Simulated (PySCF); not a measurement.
## Telling isomers of C₈H₁₆N₂ apart by NMR

[PySCF 2.14.0 with density-fitted response routines: PBE0/pcSseg-1 with gauge-including orbitals; structure optimised with GFN2-xTB; single conformer; in vacuum; averaged over atoms made equivalent by symmetry, fast rotation or ring inversion; no relativistic terms]

δ = σ(ref) − σ, references computed at the same level: TMS for ¹H and ¹³C. Where no couplings were computed, multiplicities follow the n + 1 count of equivalent neighbours, and m marks all less simple cases (inequivalent or close neighbours, rings, F or P nearby). Shifts are as computed. Against solution values, carbons near 30 ppm lie about +3 ppm off and those near 130 ppm about +5 ppm. Of 1211 compounds with measured shifts, 218 miss one by over three times the rms of a fit or turn the order of signals round; such compounds aren't used in these exercises.

(1) Tabulate the signals of `C=CN(C)N1CCCCC1`, `CC(C)C1=NN(C)C[C@H]1C` and their relative energies.

(2) What is the quickest way to tell C=CN(C)N1CCCCC1 from CC(C)C1=NN(C)C[C@H]1C?

Results:

(1) 
```json
{"SMILES": "C=CN(C)N1CCCCC1", "carbon types": "1×CH 6×CH2 1×CH3", "δC": "151.6, 81.7, 55.1, 31.0, 28.5, 27.5", "δH": "6.60 (m, 1H), 3.73 (m, 1H), 3.50 (m, 1H), 2.65 (m, 4H), 2.49 (s, 3H), 1.65 (m, 4H), 1.30 (m, 2H)", "E rel. (kcal/mol)": "15.6"}
{"SMILES": "CC(C)C1=NN(C)C[C@H]1C", "carbon types": "1×C 2×CH 1×CH2 4×CH3", "δC": "160.2, 63.9, 49.2, 43.0, 31.3, 26.4, 26.1, 20.1", "δH": "3.11 (m, 1H), 2.92 (m, 1H), 2.87 (s, 3H), 2.82 (m, 1H), 2.21 (m, 1H), 1.25 (d, 3H), 1.22 (d, 3H), 1.15 (d, 3H)", "E rel. (kcal/mol)": "0.0"}
```

Energies are electronic energies at PBE0/pcSseg-1 on these geometries, without zero-point or thermal terms, each for the one conformer computed, which needn't be the lowest.

(2) Count the carbon signals: 6 against 8. The first has an alkene carbon bearing nitrogen (CH) at 151.6 ppm, the second a C=N carbon (C) at 160.2 ppm. In the proton spectra the most deshielded non-exchanging signals are 6.60 (m, 1H) and 3.11 (m, 1H).

Of two timed runs behind this (PBE0/pcSseg-1 NMR shielding; inputs of 26 atoms), the shorter took 66 s of wall time and the longer 3.4 min, on one thread (processor not recorded).
